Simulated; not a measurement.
Z-matrix (Å, degrees):
```
Si
O 1 1.6597
H 2 0.9586 1 117.30
H 1 1.4961 2 110.94 3 62.94
Si 1 2.3384 4 108.91 2 -117.61
H 5 1.4872 1 110.54 4 -176.34
H 5 1.4875 6 109.03 1 123.05
H 5 1.4893 6 108.57 7 118.45
Si 1 2.3484 4 107.04 2 122.88
H 9 1.4882 1 111.08 4 174.20
H 9 1.4890 10 108.73 1 120.66
H 9 1.4910 10 108.16 11 117.51
```
Charge 0, spin multiplicity 1.

These are frozen-core CCSD(T)/cc-pVTZ // PBE0-D3(BJ)/def2-TZVP values and carry that method's errors.

```yaml
HF energy: -946.42151 Ha
MP2 correlation energy: -0.62167 Ha
```

Task: Estimate the CCSD correlation energy, the (T) correction, the total energy and the T1 diagnostic.

Result: 
```yaml
CCSD correlation energy: -0.68630 Ha
"(T) correction": -0.02376 Ha
CCSD(T) total energy: -947.13158 Ha
T1 diagnostic: 0.013
```
